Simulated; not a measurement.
Gas-phase electronic energies from the program, PBE0-D4/def2-TZVP geometries. CCSD(T)/CBS is the MP2 limit (def2-TZVPP, def2-QZVPP) plus CCSD(T) − MP2 in def2-TZVPP, frozen cores. One conformer a species, not always the lowest.

Reaction (formal exchange of groups at the Si–C bond): `O=C([SiH3])O[SiH3]` + `CBN` → `CB(N)[SiH3]` + `O=CO[SiH3]`

```tsv
level	ΔE (kJ/mol)
HF/def2-TZVPP	5.4
CCSD/def2-TZVPP	0.2
```

**Question.** What does CCSD(T)/CBS give? (An estimate is asked.)

**Answer.** The program gave: +2.2 kJ/mol. The listed levels differ from it by 3.2, -2.0 kJ/mol.

Largest T1 diagnostic among the species: 0.016.

CCSD(T)/CBS has its own doubt, a few kJ/mol and more with outer-core shells, so smaller differences from it don't rank the levels.

Wall-clock times of runs on species here: CCSD(T)/def2-TZVPP single point (4 runs), 25 s to 12 min each. They ran on 2 to 4 threads of Arm Neoverse V1 or Arm Neoverse V2 (where recorded). Some shared hosts; development build.
